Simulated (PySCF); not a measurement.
Caution: the restricted solution is unstable towards spin-unrestricted or complex orbitals, so a lower solution exists.

Cartesian coordinates (Å):
```xyz
4

C     -0.6979     0.0240     0.3990
Si     0.4928    -0.0421    -0.7219
H     -1.7279     0.0450     0.7181
H      1.9330    -0.0270    -0.3701
```
Charge 0, spin multiplicity 1.

**Question.** Give the vertical ionisation energy (Delta-SCF), HOMO–LUMO gap, dipole moment, HOMO and LUMO at the level B3LYP-D3(BJ)/def2-TZVP // PBE0-D4/def2-TZVP (PySCF).

**Answer.** 
```json
{
  "vertical ionisation energy (Delta-SCF)": "9.05 eV",
  "HOMO–LUMO gap": "3.39 eV",
  "dipole_moment": "1.00 D",
  "HOMO": "-6.65 eV",
  "LUMO": "-3.26 eV"
}
```
